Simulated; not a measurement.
**Redistribution: C2H2O + SiH3(CF3) → C2H4Si + CHF3O**

Species: C2H2O (ethynol) `C#CO`, singlet; SiH3(CF3), singlet; C2H4Si (ethynylsilane) `C#C[SiH3]`, singlet; CHF3O `OC(F)(F)F`, singlet. The partners trade OH for SiH3; both sit on C, so the bond types are kept.

Shapes, held fixed at every level: PBE0-D4/def2-TZVP. Programs: an electronic-structure code. The zero-point and thermal change to 298 K, harmonic and unscaled (PBE0-D4/def2-TZVP), is +3.2 kJ/mol.

```json
{"level": "HF/def2-TZVPP", "kind": "Hartree–Fock", "ΔH(298 K) (kJ/mol)": "-157.3", "less CCSD(T)/CBS estimate": "-16.0"}
{"level": "SPW92/def2-TZVPP", "kind": "LDA", "ΔH(298 K) (kJ/mol)": "-117.2", "less CCSD(T)/CBS estimate": "+24.1"}
{"level": "PBE-D4/def2-TZVPP", "kind": "GGA", "ΔH(298 K) (kJ/mol)": "-115.8", "less CCSD(T)/CBS estimate": "+25.5"}
{"level": "PBE0-D4/def2-TZVPP", "kind": "global hybrid", "ΔH(298 K) (kJ/mol)": "-129.3", "less CCSD(T)/CBS estimate": "+12.0"}
{"level": "wB97M-V/def2-TZVPP", "kind": "range-separated hybrid", "ΔH(298 K) (kJ/mol)": "-134.6", "less CCSD(T)/CBS estimate": "+6.7"}
{"level": "CCSD/def2-SVP", "kind": "coupled cluster or CI", "ΔH(298 K) (kJ/mol)": "-153.7", "less CCSD(T)/CBS estimate": "-12.4"}
{"level": "CCSD/def2-TZVPP", "kind": "coupled cluster or CI", "ΔH(298 K) (kJ/mol)": "-147.2", "less CCSD(T)/CBS estimate": "-5.9"}
{"level": "CCSD(T)/CBS estimate", "kind": "coupled cluster or CI", "ΔH(298 K) (kJ/mol)": "-141.3", "less CCSD(T)/CBS estimate": "0.0"}
```

The highest level, CCSD(T)/CBS estimate, gives ΔH(298 K) = -141.3 kJ/mol; the levels span -157.3 to -115.8. The column of differences is taken from that level and isn't an error. No measured value is set beside it here. The CBS estimate extrapolates MP2 from def2-TZVPP and def2-QZVPP and adds CCSD(T) − MP2 in the triple-zeta set, cores frozen.

Cost: 28 of the runs behind this (inputs of 5 to 8 atoms) took 0.25 to 67 s of wall time each (median 1.7 s), on 2 to 4 threads of Arm Neoverse V2 (where recorded). For example: PBE-D4/def2-TZVPP single point (4 runs), 0.5 to 1.6 s each; CCSD(T)/def2-SVP single point (4 runs), 0.3 to 2.7 s each; wB97M-V/def2-TZVPP single point (4 runs), 1.7 to 7 s each; PBE0-D4/def2-TZVP vibrational analysis (4 runs), 10 to 60 s each. This isn't a like-for-like benchmark. Some hosts were shared with other jobs. The program was a development build.
